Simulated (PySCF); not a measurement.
The aim was a calculation of H3AlO3, charge +1, doublet, at a GFN2-xTB geometry (such geometries of metal compounds can be far from the true shape) (a state made from the parent by changing its charge; the spin is typed, not shown lowest) with PBE0/6-31G (PySCF).

The PySCF input:
```python
from pyscf import gto, scf, dft

mol = gto.Mole()
mol.atom = '''
    Al    0.000000   -0.000000   -0.000000
    O    -1.249260   -1.063120   -0.125058
    H    -1.976298   -1.681829   -0.197838
    O    -0.049204    1.426881   -0.817377
    H    -0.077840    2.257289   -1.293069
    O     1.298464   -0.363761    0.942435
    H     2.054137   -0.575460    1.490908
'''
mol.basis = '6-31g'
mol.charge = 1
mol.spin = 1
mol.verbose = 4
mol.build()

mf = dft.UKS(mol)
mf.xc = '25*HF + 0.75*PBE, PBE'
mf.kernel()
```

What the program printed (banner, timings and long lists left out):

```
PySCF version 2.14.0

[INPUT] verbose = 4
[INPUT] num. atoms = 7
[INPUT] num. electrons = 39
[INPUT] charge = 1
[INPUT] spin (= nelec alpha-beta = 2S) = 1
[INPUT] symmetry False subgroup None
[INPUT] Mole.unit = angstrom
[INPUT] Symbol           X                Y                Z      unit          X                Y                Z       unit  Magmom
[INPUT]  1 Al     0.000000000000   0.000000000000   0.000000000000 AA    0.000000000000   0.000000000000   0.000000000000 Bohr   0.0
[INPUT]  2 O     -1.249260000000  -1.063120000000  -0.125058000000 AA   -2.360759258374  -2.009005637548  -0.236325369686 Bohr   0.0
[INPUT]  3 H     -1.976298000000  -1.681829000000  -0.197838000000 AA   -3.734661960526  -3.178196198351  -0.373859637032 Bohr   0.0
[INPUT]  4 O     -0.049204000000   1.426881000000  -0.817377000000 AA   -0.092982084233   2.696414302346  -1.544618670519 Bohr   0.0
[INPUT]  5 H     -0.077840000000   2.257289000000  -1.293069000000 AA   -0.147096281536   4.265657993993  -2.443546270165 Bohr   0.0
[INPUT]  6 O      1.298464000000  -0.363761000000   0.942435000000 AA    2.453741342607  -0.687408664798   1.780944040204 Bohr   0.0
[INPUT]  7 H      2.054137000000  -0.575460000000   1.490908000000 AA    3.881756352336  -1.087461795642   2.817407796923 Bohr   0.0

nuclear repulsion = 164.407932621516
number of shells = 28
number of NR pGTOs = 124
number of NR cGTOs = 46
basis = 6-31g
ecp = {}

******** <class 'pyscf.dft.uks.UKS'> ********
method = UKS
initial guess = minao
damping factor = 0
level_shift factor = 0
DIIS = <class 'pyscf.scf.diis.CDIIS'>
diis_start_cycle = 1
diis_space = 8
diis_damp = 0
SCF conv_tol = 1e-09
SCF conv_tol_grad = None
SCF max_cycles = 50
direct_scf = True
direct_scf_tol = 1e-13
number electrons alpha = 20  beta = 19
XC library pyscf.dft.libxc version 7.1.2
    S. Lehtola, C. Steigemann, M. J. T. Oliveira, and M. A. L. Marques,  SoftwareX 7, 1–5 (2018)
XC functionals = 25*HF + 0.75*PBE, PBE
    J. P. Perdew, K. Burke, and M. Ernzerhof,  Phys. Rev. Lett. 77, 3865 (1996)
    J. P. Perdew, K. Burke, and M. Ernzerhof,  Phys. Rev. Lett. 78, 1396 (1997)
    J. P. Perdew, K. Burke, and M. Ernzerhof,  Phys. Rev. Lett. 77, 3865 (1996)
    J. P. Perdew, K. Burke, and M. Ernzerhof,  Phys. Rev. Lett. 78, 1396 (1997)
radial grids:
    Treutler-Ahlrichs [JCP 102, 346 (1995); DOI:10.1063/1.469408] (M4) radial grids

becke partition: Becke, JCP 88, 2547 (1988); DOI:10.1063/1.454033
pruning grids: <function nwchem_prune>
grids dens level: 3
symmetrized grids: False
atomic radii adjust function: <function treutler_atomic_radii_adjust>
small_rho_cutoff = 0
Set gradient conv threshold to 3.16228e-05
tot grids = 90856
init E= -1544.16323839456

cycle= 1 E= -1673.26269291433  delta_E= -129  |g|= 32.6  |ddm|= 3.35
cycle= 2 E= -1726.17385960107  delta_E= -52.9  |g|= 18.7  |ddm|= 2.48
cycle= 3 E= -1743.29031429734  delta_E= -17.1  |g|= 1.68  |ddm|= 3.18
cycle= 4 E= -1743.3668824823  delta_E= -0.0766  |g|= 0.584  |ddm|= 0.23
cycle= 5 E= -1743.38173650337  delta_E= -0.0149  |g|= 0.101  |ddm|= 0.128
cycle= 6 E= -1743.38789426835  delta_E= -0.00616  |g|= 0.324  |ddm|= 0.0326
cycle= 7 E= -1743.38170534211  delta_E= 0.00619  |g|= 0.0233  |ddm|= 0.0357
cycle= 8 E= -1743.38176410998  delta_E= -5.88e-05  |g|= 0.0278  |ddm|= 0.00459
cycle= 9 E= -1743.38171827134  delta_E= 4.58e-05  |g|= 0.00415  |ddm|= 0.00282
cycle= 10 E= -1743.38171792489  delta_E= 3.46e-07  |g|= 0.000583  |ddm|= 0.000746
cycle= 11 E= -1743.38171793986  delta_E= -1.5e-08  |g|= 4.99e-05  |ddm|= 0.000115
cycle= 12 E= -1743.3817179399  delta_E= -4.05e-11  |g|= 1.1e-05  |ddm|= 7.32e-06
Extra cycle  E= -1743.38171793992  delta_E= -1.59e-11  |g|= 1.08e-05  |ddm|= 1.54e-06
converged SCF energy = -1743.38171793992  <S^2> = 0.75013715  2S+1 = 2.0001371
```

### Question
Diagnose this run.

### Answer
Exact exchange was typed in per cent. The run ends without an error, but with the wrong result: -1743.38172 Eh against -469.21399 Eh for the correct input (-1274.17 Eh). Signs: functional in use 25*HF + 0.75*PBE, PBE in place of pbe0; <S^2> 0.75 in place of 0.76. Mend: '0.25*HF + 0.75*PBE, PBE'.
```diff
 mf = dft.UKS(mol)
-mf.xc = '25*HF + 0.75*PBE, PBE'
+mf.xc = 'pbe0'
 mf.kernel()
```
